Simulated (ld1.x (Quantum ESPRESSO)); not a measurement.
**titanium (Ti): TM semilocal pseudisation with PBEsol, scalar-relativistic reference atom.**

The input file (ld1.x (Quantum ESPRESSO) 7.5):

```
&input
   title='Ti', zed=22., rel=1, dft='PBESOL', iswitch=3,
   config='[Ar] 3d2 4s2 4p0',
   nld=3, rlderiv=2.25, eminld=-7.0, emaxld=5.0, deld=0.02
 /
 &inputp
   pseudotype=1, tm=.true., lloc=2,
   nlcc=.false.,
   file_pseudopw='Ti.pp', file_wfcaegen='ae.wfc', file_wfcncgen='nc.wfc'
 /
3
3S  1  0   2.00   0.00  0.95  0.95  0.0
3P  2  1   6.00   0.00  0.95  0.95  0.0
3D  3  2   2.00   0.00  2.05  2.05  0.0
 &test
   configts(1)='3s2 3p6 3d2 4s2 4p0'
 /
```

Command:

```bash
ld1.x < Ti.in > Ti.out
```

Resulting log (shortened: banner, matrices, multipoles, cross overlaps and the repeated all-electron block are left out):

```
Program LD1 v.7.5
     --------------------------- All-electron run ----------------------------

     Ti
     scalar relativistic calculation

     atomic number is 22.00
     dft =PBESOL   lsd =0 sic =0 latt =0  beta=0.20 tr2=1.0E-14
     Exchange-correlation= PBESOL
                           (   1   4  10   8   0   0   0)
     mesh =1177 r(mesh) = 100.37945 a.u. xmin = -7.00 dx = 0.01250
     1 Ry =  13.60569312 eV, c = 137.03599908

     n l     nl                  e(Ry)          e(Ha)          e(eV)
     1 0     1S 1( 2.00)      -357.4167      -178.7084     -4862.9022
     2 0     2S 1( 2.00)       -39.4122       -19.7061      -536.2307
     2 1     2P 1( 6.00)       -32.6277       -16.3138      -443.9218
     3 0     3S 1( 2.00)        -4.5900        -2.2950       -62.4508
     3 1     3P 1( 6.00)        -2.8499        -1.4250       -38.7750
     3 2     3D 1( 2.00)        -0.3142        -0.1571        -4.2753
     4 0     4S 1( 2.00)        -0.3291        -0.1645        -4.4770
     4 1     4P 1( 0.00)        -0.1065        -0.0533        -1.4490

     final scf error:  3.3E-15 reached in  26 iterations

     Etot =   -1705.199513 Ry,    -852.599756 Ha,  -23200.421283 eV

     Ekin =    1719.319360 Ry,     859.659680 Ha,   23392.531586 eV
     Encl =   -4056.060737 Ry,   -2028.030369 Ha,  -55185.517678 eV
     Eh   =     713.404990 Ry,     356.702495 Ha,    9706.369370 eV
     Exc  =     -81.863125 Ry,     -40.931563 Ha,   -1113.804561 eV

     normalization and overlap integrals

     s(1S/1S) =  1.000000  <r> =   0.0696  <r2> =    0.0065  r(max) =   0.0455
     s(2S/2S) =  1.000000  <r> =   0.3253  <r2> =    0.1251  r(max) =   0.2682
     s(2P/2P) =  1.000000  <r> =   0.2901  <r2> =    0.1038  r(max) =   0.2196
     s(3S/3S) =  1.000000  <r> =   1.0078  <r2> =    1.1724  r(max) =   0.8685
     s(3P/3P) =  1.000000  <r> =   1.0868  <r2> =    1.3935  r(max) =   0.9016
     s(3D/3D) =  1.000000  <r> =   1.6171  <r2> =    3.5694  r(max) =   0.9841
     s(4S/4S) =  1.000000  <r> =   3.5013  <r2> =   14.1310  r(max) =   2.9196
     s(4P/4P) =  1.000000  <r> =   4.8116  <r2> =   27.3258  r(max) =   3.7960

     ------------------------ End of All-electron run ------------------------

     --------------------- Generating NC pseudopotential ---------------------

      Generating local pot.: lloc=2, matching radius rcloc =   2.0500

      Wfc   3S  rcut= 0.960  Using Troullier-Martins method

      Wfc   3P  rcut= 0.960  Using Troullier-Martins method

     ------------------- End of pseudopotential generation -------------------

     Computing logarithmic derivative in   2.25969
     Message from routine run_pseudo:
     Warning: convergence not achieved
     Computing logarithmic derivative in   2.25969
     Computing the partial wave expansion
     R is outside the sphere for l=    0 j= 0.00
     R is outside the sphere for l=    1 j= 0.00
       no projector for channel:   2

     ---------------------- Testing the pseudopotential ----------------------

     Ti
     scalar relativistic calculation

     atomic number is 22.00   valence charge is 12.00
     dft =PBESOL   lsd =0 sic =0 latt =0  beta=0.20 tr2=1.0E-14
     mesh =1177 r(mesh) = 100.37945 xmin = -7.00 dx = 0.01250

     n l     nl             e AE (Ry)        e PS (Ry)    De AE-PS (Ry)
     1 0     3S   1( 2.00)       -4.59005       -4.59014        0.00009
     2 1     3P   1( 6.00)       -2.84991       -2.84995        0.00005
     3 2     3D   1( 2.00)       -0.31423       -0.31423        0.00000
     2 0     4S   1( 2.00)       -0.32905       -0.33142        0.00236
     3 1     4P   1( 0.00)       -0.10650       -0.10681        0.00031

     eps = 2.2E-13  iter =201

     Etot =   -1705.199513 Ry,    -852.599756 Ha,  -23200.421283 eV
     Etotps =  -115.295627 Ry,     -57.647814 Ha,   -1568.676925 eV

     Ekin =      46.922736 Ry,      23.461368 Ha,     638.416348 eV
     Encl =    -262.064325 Ry,    -131.032163 Ha,   -3565.566785 eV
     Ehrt =      91.952347 Ry,      45.976174 Ha,    1251.075421 eV
     Ecxc =     -13.808160 Ry,      -6.904080 Ha,    -187.869593 eV
     Epseu=      21.701775 Ry,      10.850887 Ha,     295.267684 eV

     ---------------------- End of pseudopotential test ----------------------
```

Generation and configuration tests took about 3.4 s on one core of a shared server CPU.
